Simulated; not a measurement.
A made-up structure of C2H5NSi, singlet:

N1  (0.500, 1.835, -1.514)
C2  (0.642, 0.864, -0.799)
C3  (0.773, -0.101, 0.074)
Si4  (-0.701, -0.804, 0.941)
H5  (0.339, 1.674, -2.504)
H6  (1.774, -0.473, 0.265)
H7  (0.375, -0.213, 1.050)
H8  (-0.832, -2.260, 0.665)
H9  (-0.581, -0.633, 2.414)
(Å)

It is relaxed with PBE-D4/def2-SVP and then PBE0-D4/def2-TZVP. Atoms count as bonded within 1.22 times the sum of their covalent radii (H–H: 0.88 Å). The end point is not checked to be a true minimum.

(1) Does its bonding change? (Judge from chemistry; the calculation decides.)

Results:

(1) The calculation gives: Yes. Formed: C2–Si4; broken: Si4–H7.

Where it ends: The first stage lowers the energy by 5.09 eV in 28 steps. It ends as C₂H₅NSi (N=C1C[SiH2]1):
| atom | x (Å) | y (Å) | z (Å) |
| --- | --- | --- | --- |
| N1 | 0.5074 | 1.3251 | -1.4085 |
| C2 | 0.3154 | 0.4847 | -0.4945 |
| C3 | 1.2160 | -0.1725 | 0.5098 |
| Si4 | -0.5856 | -0.6891 | 0.6209 |
| H5 | -0.3653 | 1.5404 | -1.8928 |
| H6 | 1.9490 | -0.8693 | 0.1057 |
| H7 | 1.6390 | 0.4823 | 1.2702 |
| H8 | -0.9750 | -2.0344 | 0.1428 |
| H9 | -1.4108 | -0.1797 | 1.7389 |

For scale, one of the runs: PBE0-D4/def2-TZVP relaxation, 160 basis functions, launched by `dft run in.yaml --threads 2 --pin off --events-out ev --progress --plain --max-ram 4352MiB`. Hardware: 2 CPU threads of an Intel Xeon Platinum 8175M, shared host. Wall time about 39 s.
